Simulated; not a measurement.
`F/[C]([GaH2])=[CH]/[AlH2]` + dimethylamine → `C[N](C)[GaH2]` + `F/C=[CH]/[AlH2]` at 400 K and 1 bar (ligand exchange at a Ga–C bond).

Isolated molecules relaxed with PBE0-D4/def2-TZVP; ΔE leaves out vibrations. CCSD(T)/CBS adds triple-zeta CCSD(T) − MP2 to the extrapolated MP2 energy (def2 sets, frozen cores). Double bonds are as drawn, so ΔE can hold a change between cis and trans. For Ga outer-core shells are correlated without core-valence functions, which leaves a few kJ/mol of doubt a bond. Scalar relativity is left out up to krypton. Close contacts that the SMILES don't draw, and that count in the energies: H···Al 1.91 Å in `F/[C]([GaH2])=[CH]/[AlH2]`.

```tsv
species	CCSD(T)/CBS energy (Eh)	H − E (kJ/mol)	S (J/(mol·K))
`F/[C]([GaH2])=[CH]/[AlH2]`	-2344.80269	170.9	392.9
`CNC`	-135.00321	264.6	293.2
`C[N](C)[GaH2]`	-2059.55128	282.2	356.9
`F/C=[CH]/[AlH2]`	-420.27327	152.2	335.2
```

H − E and S are ideal-gas, rigid-rotor, harmonic terms from PBE0-D4/def2-TZVP. 1 Eh = 2625.50 kJ/mol, R = 8.31446 J/(mol·K).

Task: By hand: ΔE, ΔH, ΔS and ΔG.

Result: ΔE = (-2059.55128) + (-420.27327) − (-2344.80269) − (-135.00321) = -0.01865 Eh = -49.0 kJ/mol. Δ(H − E) = 282.2 + 152.2 − 170.9 − 264.6 = -1.1, so ΔH = -50.1 kJ/mol. ΔS = 356.9 + 335.2 − 392.9 − 293.2 = 6.0 J/(mol·K). ΔG = -50.1 − 400 × (6.0)/1000 = -52.5 kJ/mol.

Task: By hand: the equilibrium constant, and the temperature at which ΔG would vanish if ΔH and ΔS stayed fixed.

Result: log₁₀ K = −ΔG/(RT ln 10) = 6.9. ΔH and −TΔS have one sign here, so there is no such temperature.

The number of gas molecules stays the same, so ΔS is small and ΔH decides. A doubt of 5 kJ/mol in ΔE shifts log₁₀ K by 0.7 here. These are equilibria of isolated gas molecules and say nothing of rates. Largest T1 diagnostic: 0.015 (customary marks: 0.02 for closed shells, 0.045 for open ones).

Wall times of runs on species here (8 to 12 atoms): PBE0-D4/def2-TZVP relaxation (4 runs), 12 to 37 s each; PBE0-D4/def2-TZVP vibrational analysis (4 runs), 67 s to 2.8 min each. They ran on 2 to 4 threads of various Arm Neoverse and Intel Xeon processors (where recorded). Some hosts were shared with other jobs. The program was a development build.
